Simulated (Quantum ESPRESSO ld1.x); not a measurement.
The numbers below are computed, except where a source is named.
The californium ion Cf2+, 96 electrons, occupied as [Rn] 5f10. Code: ld1.x of Quantum ESPRESSO 7.5. Model: Dirac Kohn-Sham, revPBE, spin-unpolarised, spherical densities, point nucleus; open shells are shared between the two j in proportion to 2j + 1.

Normalised radial functions P(r) = r R(r) (large component), r in bohr:

```
   r/bohr * 5f5/2 (the largest magnitude, 0.992, reaches the edge; | marks zero)
0.0005121                             *
0.0005914                             *
0.0006885                             *
0.0007952                             *
0.0009257                             *
 0.001069                             *
 0.001245                             *
 0.001437                             *
  0.00166                             *
 0.001932                             *
 0.002232                             *
 0.002598                             *
 0.003001                             *
 0.003493                             *
 0.004034                             *
 0.004659                             *
 0.005424                             *
 0.006264                             *
 0.007292                             *
 0.008421                             *
 0.009804                             *
  0.01132                             *
  0.01308                             *
  0.01522                             *
  0.01758                             *
  0.02047                             *
  0.02364                             *
  0.02752                             *
  0.03178                             *
   0.0367                             *
  0.04273                             |*
  0.04934                             |*
  0.05744                             | *
  0.06634                             |  *
  0.07723                             |   *
  0.08919                             |    *
    0.103                             |      *
   0.1199                             |        *
   0.1385                             |          *
   0.1612                             |            *
   0.1862                             |             *
   0.2168                             |             *
   0.2503                             |            *
   0.2891                             |         *
   0.3366                             |    *
   0.3887                            *|
   0.4525                     *       |
   0.5226              *              |
   0.6084        *                    |
   0.7026    *                        |
   0.8114  *                          |
   0.9446  *                          |
    1.091    *                        |
     1.27       *                     |
    1.467           *                 |
    1.708               *             |
    1.972                  *          |
    2.277                     *       |
    2.651                       *     |
    3.062                         *   |
    3.565                           * |
    4.117                            *|
    4.792                            *|
    5.535                             *
```

5f5/2: eigenvalue -18.987 eV, 1 radial node at r = 0.382 bohr, <r> = 1.16 bohr, 90 % of the charge inside 1.88 bohr.

The run behind this took 1.6 s of wall time on one thread (processor not recorded).
